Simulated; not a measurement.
Program: an electronic-structure code.

Input file:

```yaml
accuracy: low
crystal:
  lattice:
    - [5.501291, 0.0, 0.0]
    - [2.750645, 4.764258, 0.0]
    - [0.0, 0.0, 17.491785]
  atoms:
    - { symbol: Pd, position: [0.1666667, 0.1666667, 0.0571697] }
    - { symbol: Pd, position: [0.6666667, 0.1666667, 0.0571697] }
    - { symbol: Pd, position: [0.1666667, 0.6666667, 0.0571697] }
    - { symbol: Pd, position: [0.6666667, 0.6666667, 0.0571697] }
    - { symbol: Pd, position: [-0.19078117, 0.35919392, 0.18444327] }
    - { symbol: Pd, position: [0.30360323, 0.36735982, 0.18844008] }
    - { symbol: Pd, position: [-0.20403909, 0.86974577, 0.18129109] }
    - { symbol: Pd, position: [0.3129252, 0.86544788, 0.18077151] }
    - { symbol: Pd, position: [-0.00535765, -0.00905544, 0.30791403] }
    - { symbol: Pd, position: [0.49161051, -0.01886795, 0.31056377] }
    - { symbol: Pd, position: [0.0035982, 0.46706988, 0.31602435] }
    - { symbol: Pd, position: [0.49676541, 0.47869439, 0.31395675] }
    - { symbol: C, position: [0.87796679, 0.27302396, 0.39002211] }
    - { symbol: O, position: [0.88304096, 0.27911541, 0.45741647] }
basis:
  ecutwfc: 420.0
kpoints:
  mp_grid: { grid: [2, 2, 1] }
hamiltonian:
  xc: lda
scf:
  occupations: { method: fermi_dirac, width: 0.1 }
  lower_state_search: "off"
  max_iter: 97
md:
  timestep: 1
  n_steps: 25
  ensemble: nvt_langevin
  temperature: 100000.0
  initial_velocities: maxwell_boltzmann
  seed: 673565
  friction: 0.02
  constraints: [{ sites: [0, 1, 2, 3] }]
```

Run as:

```bash
$ dft run input.yaml --threads 2 --pin off --max-ram 5120MiB --backend cpu --events-out ev --progress --plain --runs-dir out
```

**Question.** What happens when this is run, and what is wrong with the input?

**Answer.** The starting temperature is far beyond what bonds survive. The program accepted the input, but its numbers aren't properties of this system. All steps were run.

```
md step     0: t =     0.00 fs  T = 100000.0 K  F+E_penalty+E_count = -82928.27172350 eV  E_kin = 129.259999 eV  (14 SCF iters)
md step     1: t =     1.00 fs  T = 99899.8 K  F+E_penalty+E_count = -82927.22529978 eV  E_kin = 129.130518 eV  (14 SCF iters)
md step     2: t =     2.00 fs  T = 82497.4 K  F+E_penalty+E_count = -82925.63671663 eV  E_kin = 106.636104 eV  (14 SCF iters)
md step     3: t =     3.00 fs  T = 76852.1 K  F+E_penalty+E_count = -82924.33778233 eV  E_kin = 99.339045 eV  (14 SCF iters)
md step     4: t =     4.00 fs  T = 68116.3 K  F+E_penalty+E_count = -82923.48076186 eV  E_kin = 88.047169 eV  (14 SCF iters)
md step     5: t =     5.00 fs  T = 60964.4 K  F+E_penalty+E_count = -82922.71547608 eV  E_kin = 78.802531 eV  (14 SCF iters)
md step     6: t =     6.00 fs  T = 64723.8 K  F+E_penalty+E_count = -82921.99811264 eV  E_kin = 83.661945 eV  (13 SCF iters)
md step     7: t =     7.00 fs  T = 66391.0 K  F+E_penalty+E_count = -82921.36433038 eV  E_kin = 85.817030 eV  (12 SCF iters)
md step     8: t =     8.00 fs  T = 64145.4 K  F+E_penalty+E_count = -82920.44434480 eV  E_kin = 82.914403 eV  (13 SCF iters)
md step     9: t =     9.00 fs  T = 65114.2 K  F+E_penalty+E_count = -82919.19990683 eV  E_kin = 84.166561 eV  (13 SCF iters)
md step    10: t =    10.00 fs  T = 65989.6 K  F+E_penalty+E_count = -82917.19843312 eV  E_kin = 85.298098 eV  (13 SCF iters)
md step    11: t =    11.00 fs  T = 65225.9 K  F+E_penalty+E_count = -82913.82994625 eV  E_kin = 84.310983 eV  (10 SCF iters)
md step    12: t =    12.00 fs  T = 66156.2 K  F+E_penalty+E_count = -82908.96867805 eV  E_kin = 85.513485 eV  (11 SCF iters)
md step    13: t =    13.00 fs  T = 57622.8 K  F+E_penalty+E_count = -82903.54463897 eV  E_kin = 74.483181 eV  (12 SCF iters)
md step    14: t =    14.00 fs  T = 54655.6 K  F+E_penalty+E_count = -82898.79257094 eV  E_kin = 70.647840 eV  (11 SCF iters)
md step    15: t =    15.00 fs  T = 57499.8 K  F+E_penalty+E_count = -82896.44799821 eV  E_kin = 74.324275 eV  (11 SCF iters)
md step    16: t =    16.00 fs  T = 56913.2 K  F+E_penalty+E_count = -82896.98005533 eV  E_kin = 73.565955 eV  (11 SCF iters)
md step    17: t =    17.00 fs  T = 58746.8 K  F+E_penalty+E_count = -82898.72600639 eV  E_kin = 75.936066 eV  (13 SCF iters)
md step    18: t =    18.00 fs  T = 75004.8 K  F+E_penalty+E_count = -82899.38936109 eV  E_kin = 96.951178 eV  (12 SCF iters)
md step    19: t =    19.00 fs  T = 86897.5 K  F+E_penalty+E_count = -82898.42194897 eV  E_kin = 112.323745 eV  (11 SCF iters)
md step    20: t =    20.00 fs  T = 78174.7 K  F+E_penalty+E_count = -82896.08424070 eV  E_kin = 101.048601 eV  (13 SCF iters)
md step    21: t =    21.00 fs  T = 71214.6 K  F+E_penalty+E_count = -82893.29434275 eV  E_kin = 92.051981 eV  (12 SCF iters)
md step    22: t =    22.00 fs  T = 71060.4 K  F+E_penalty+E_count = -82890.65208560 eV  E_kin = 91.852659 eV  (11 SCF iters)
md step    23: t =    23.00 fs  T = 62393.9 K  F+E_penalty+E_count = -82888.09962265 eV  E_kin = 80.650407 eV  (10 SCF iters)
md step    24: t =    24.00 fs  T = 54521.1 K  F+E_penalty+E_count = -82885.76176941 eV  E_kin = 70.474029 eV  (10 SCF iters)
md step    25: t =    25.00 fs  T = 52166.1 K  F+E_penalty+E_count = -82883.44722352 eV  E_kin = 67.429946 eV  (13 SCF iters)
```

The LDA dynamics run behind this (14 atoms in its input) took 3.1 min on 2 threads of Intel Xeon Platinum 8375C (Ice Lake), with a peak memory of 1.1 GiB. The host was shared with other jobs. The program was a development build.
